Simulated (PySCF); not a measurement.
calicene (C8H6), SMILES C1=CC(=C2C=C2)C=C1. Heavy atoms are numbered as in [CH:1]1=[CH:2][C:3](=[C:4]2[CH:5]=[CH:6]2)[CH:7]=[CH:8]1. Hydrogens are named by the atom that carries them.

Geometry optimised at B3LYP-D3(BJ)/def2-SVP.

Computed with r2SCAN/def2-TZVP (PySCF).

ESP charges are fitted to the potential on shells at 1.4 to 2.0 van der Waals radii. Atomic charges (e), one atom of each kind:

```tsv
atom	IAO	ESP fit	meta-Löwdin	Löwdin	Mulliken
C1 (CH)	-0.19	-0.11	-0.16	-0.17	-0.11
C2 (CH)	-0.21	-0.38	-0.18	-0.15	-0.37
C3	-0.08	0.11	-0.07	-0.17	0.11
C4	0.09	0.18	0.08	-0.05	0.27
C5 (CH)	-0.09	-0.17	-0.06	0.02	-0.07
H on C1	0.14	0.13	0.12	0.13	0.10
H on C2	0.14	0.17	0.11	0.13	0.09
H on C5	0.19	0.22	0.16	0.14	0.17
```

Give the Mayer and Wiberg (Löwdin basis) orders of the bonds. (An estimate is asked for; the answer gives what the named calculation found.)


```
bond   Mayer  Wiberg
-----  -----  ------
C1–C2   1.72    1.78
C2–C3   1.10    1.24
C3–C4   1.40    1.61
C4–C5   1.01    1.41
C4–C6   1.01    1.41
C5–C6   1.78    1.96
C3–C7   1.10    1.24
C1–C8   1.14    1.34
C7–C8   1.72    1.78
```
